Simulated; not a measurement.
Q: Coulomb parameter of the 4f shell of the ytterbium ion Yb3+ in the model configuration [Xe] 4f12 6s1, as a second difference U = [E(n + 0.5) + E(n - 0.5) - 2 E(n)] / (0.5)^2 with all orbitals relaxed. "Bare": the charge of the atom changes with n. "Screened": the 6s shell takes up the change at fixed total charge, which measures U(4f,4f) + U(6s,6s) - 2 U(4f,6s). All-electron calculation, scalar-relativistic Kohn-Sham, LDA (Slater exchange, Perdew-Wang correlation), spin-unpolarised, spherical densities, point nucleus. Program: a radial shooting solver on a logarithmic mesh with Libxc functionals. Estimate both.

A: U(bare) = 21.402 eV, U(screened by 6s) = 9.034 eV, against the Slater integral F0(4f,4f) = 36.144 eV with frozen orbitals.

Run times: 5 timed runs behind this needed 0.14 to 0.15 s of wall time each (median 0.14 s), on one thread (processor not recorded).
